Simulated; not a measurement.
Values are calculated unless marked as measured or tabulated.
Species: Pu VII. Configuration: [Hg] 5f3 6p5 (the NIST ground configuration).

Code: a radial shooting solver on a logarithmic mesh with Libxc functionals. Model: Dirac Kohn-Sham, PBE, spin-unpolarised, spherical densities, finite nucleus; open shells fill j = l - 1/2 first; Fermi nuclear charge, rms radius 5.8948 fm.

Energy parts (hartree):
part                       energy
total                 -29662.2557
kinetic                36700.0174
electron-nucleus      -76653.9043
Hartree                10786.9657
exchange-correlation    -495.3344

Orbitals (lengths in bohr, moments of r in powers of bohr; <r^-3> diverges for s and p1/2; r(90%) holds 90 % of the orbital's charge):
| orbital | occ. | eigenvalue (hartree) | <r^-3> | <r^2> | <r^4> | r(90%) | small-component weight |
|---|---|---|---|---|---|---|---|
| 1s1/2 | 2 | -4481.431 | - | 0.0002466 | 1.750e-07 | 0.0246 | 1.34e-01 |
| 2s1/2 | 2 | -846.1672 | - | 0.003618 | 0.00002348 | 0.0867 | 3.17e-02 |
| 2p1/2 | 2 | -817.6179 | - | 0.002477 | 0.00001330 | 0.0749 | 3.19e-02 |
| 2p3/2 | 4 | -661.0417 | 38220 | 0.003639 | 0.00002606 | 0.0889 | 2.67e-02 |
| 3s1/2 | 2 | -217.1916 | - | 0.02341 | 0.0008337 | 0.211 | 1.09e-02 |
| 3p1/2 | 2 | -203.9705 | - | 0.02096 | 0.0007028 | 0.202 | 1.09e-02 |
| 3p3/2 | 4 | -167.6910 | 9569 | 0.02705 | 0.001146 | 0.229 | 9.36e-03 |
| 3d3/2 | 4 | -146.5413 | 1707 | 0.02024 | 0.0007212 | 0.204 | 9.26e-03 |
| 3d5/2 | 6 | -139.2672 | 1297 | 0.02186 | 0.0008286 | 0.211 | 8.88e-03 |
| 4s1/2 | 2 | -58.10461 | - | 0.1080 | 0.01672 | 0.443 | 3.99e-03 |
| 4p1/2 | 2 | -52.06288 | - | 0.1074 | 0.01690 | 0.445 | 3.90e-03 |
| 4p3/2 | 4 | -42.49842 | 2556 | 0.1343 | 0.02628 | 0.497 | 3.31e-03 |
| 4d3/2 | 4 | -32.82770 | 429.6 | 0.1330 | 0.02723 | 0.503 | 3.10e-03 |
| 4d5/2 | 6 | -31.07970 | 317.4 | 0.1415 | 0.03072 | 0.518 | 2.96e-03 |
| 4f5/2 | 6 | -18.36072 | 79.46 | 0.1333 | 0.03149 | 0.522 | 2.62e-03 |
| 4f7/2 | 8 | -17.89642 | 74.15 | 0.1374 | 0.03337 | 0.530 | 2.56e-03 |
| 5s1/2 | 2 | -15.15235 | - | 0.4568 | 0.2917 | 0.901 | 1.32e-03 |
| 5p1/2 | 2 | -12.75623 | - | 0.4927 | 0.3452 | 0.942 | 1.22e-03 |
| 5p3/2 | 4 | -10.41919 | 623.2 | 0.6147 | 0.5372 | 1.05 | 1.02e-03 |
| 5d3/2 | 4 | -6.87694 | 88.38 | 0.7607 | 0.8622 | 1.19 | 8.25e-04 |
| 5d5/2 | 6 | -6.52344 | 64.51 | 0.8102 | 0.9783 | 1.23 | 7.81e-04 |
| 5f5/2 | 3 | -2.71454 | 9.079 | 1.534 | 4.041 | 1.76 | 4.33e-04 |
| 5f7/2 | 0 | -2.66364 | 8.376 | 1.587 | 4.318 | 1.79 | 4.20e-04 |
| 6s1/2 | 2 | -4.34597 | - | 2.019 | 5.662 | 1.89 | 3.59e-04 |
| 6p1/2 | 2 | -3.58364 | - | 2.385 | 8.004 | 2.07 | 3.05e-04 |
| 6p3/2 | 3 | -3.11093 | 125.6 | 2.968 | 12.32 | 2.30 | 2.50e-04 |

The highest occupied level is 5f5/2 at -73.866 eV. The electron density at the nucleus is 7.245e+06 e/bohr^3.

Timing: the calculation behind this needed 0.2 s of wall time on one thread (processor not recorded).
